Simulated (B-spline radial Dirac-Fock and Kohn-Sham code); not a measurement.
**Diagram lines of At⁵⁷⁺**

System: astatine as At⁵⁷⁺, configuration [Ar] 3d10.

Level of theory: Dirac-Fock ΔSCF + Breit + QED; an atomic code on a B-spline grid. A line energy is the difference of two single-hole energies; the list is a selection of electric-dipole transitions between resolved j subshells. Correlation and solid-state effects are left out.

```
       line  energy (eV)  wavelength (Å)
 Kβ1 (K-M3)      92617.6         0.13387
 Kβ3 (K-M2)      91998.3         0.13477
 Kα1 (K-L3)      81602.8         0.15194
 Kα2 (K-L2)      79016.8         0.15691
Lβ3 (L1-M3)      14291.8         0.86752
Lβ1 (L2-M4)      14065.9         0.88145
Lβ4 (L1-M2)      13672.5         0.90681
 Lη (L2-M1)      12680.8         0.97773
Lα1 (L3-M5)      11610.1          1.0679
Lα2 (L3-M4)      11479.8          1.0800
 Lℓ (L3-M1)      10094.8          1.2282
```

Values without a named source are computed, but for edge energies of neutral atoms, which are taken from tables.
